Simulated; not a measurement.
Reaction (formal exchange of groups at the Sn–C bond): `F[CH](F)[SnH2][SH]` + `C/C=C/S` → `[SH][SnH2][SH]` + `C/C=C/C(F)F`

Isolated molecules relaxed with PBE0-D4/def2-TZVP; ΔE leaves out vibrations. CCSD(T)/CBS adds triple-zeta CCSD(T) − MP2 to the extrapolated MP2 energy (def2 sets, frozen cores). Double bonds are as drawn, so ΔE can hold a change between cis and trans. DFT in def2-TZVPP. def2 core potentials past Kr. For Sn outer-core shells are correlated without core-valence functions, which leaves a few kJ/mol of doubt a bond. Each species was taken in one conformer, which may not be the lowest.

CCSD(T)/CBS gives -1.44 eV.

(1) Another level gave -1.38 eV. Which?
A. HF/def2-TZVPP
B. PBE/def2-TZVPP
C. MP2/def2-TZVPP
D. r2SCAN/def2-TZVPP

Largest T1 diagnostic among the species: 0.013.

Results:

(1) D. r2SCAN -1.38, PBE -1.28, MP2/def2-TZVPP -1.44, HF/def2-TZVPP -1.66 eV.

In def2-TZVPP, CCSD(T) changes the Hartree–Fock value by +0.24 eV (the triples alone add +0.04 eV) and MP2 changes it by +0.22 eV. From PBE to PBE0 (25 % exact exchange), in def2-TZVPP and without D4, ΔE moves by −0.12 eV.

CCSD(T)/CBS has its own doubt, a few kJ/mol and more with outer-core shells, so smaller differences from it don't rank the levels.

Wall times of runs on species here (7 to 12 atoms): PBE0-D4/def2-TZVPP single point (4 runs), 2.8 to 5.5 s each; CCSD(T)/def2-TZVPP single point (4 runs), 71 s to 7.2 min each. They ran on 2 to 4 threads of various Arm Neoverse processors (where recorded). Some hosts were shared with other jobs. The program was a development build.
